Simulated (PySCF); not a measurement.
These are TPSSh-D3(BJ)/def2-TZVP // BP86-D3(BJ)/def2-SVP in PySCF values and carry that method's errors. Isolated molecules, 0 K electronic values unless said otherwise. 

Reference species: [Nb(Cl)5] (neutral, multiplicity 1).

HOMO: -8.51 eV
coordination number: 5

Changed species: [Nb(Cl)4(CH3)] (1 of 5 Cl replaced by CH3; the reference has 0 of 5 Cl replaced by CH3).

### Question
Give the shifts of the HOMO and coordination number.

### Answer
the HOMO increases by 0.34 eV, to -8.17 eV; the coordination number stays essentially unchanged.
